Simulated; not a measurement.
Values are calculated unless marked as measured or tabulated.
Gd III, configuration [Kr] 4d10 4f9 5p6 5d1 (not the ground configuration). Code: a radial shooting solver on a logarithmic mesh with Libxc functionals. Model: scalar-relativistic Kohn-Sham, XLYP, spin-polarised, spherical densities, finite nucleus; open shells are filled with parallel spins first (spin-orbit coupling, left out, can overturn this in heavy ions); Fermi nuclear charge, rms radius 5.1569 fm.

X-ray form factor f0, the Fourier transform of the density (f0(0) = 62):

sin(theta)/lambda (1/angstrom),f0 (electrons)
0.05,61.227
0.1,59.110
0.15,56.122
0.2,52.751
0.25,49.350
0.3,46.122
0.4,40.437
0.5,35.699
0.6,31.669
0.8,25.275
1,20.874
1.25,17.455
1.5,15.207
2,11.569

Cost: the run behind this took 0.39 s of wall time on one thread (processor not recorded).
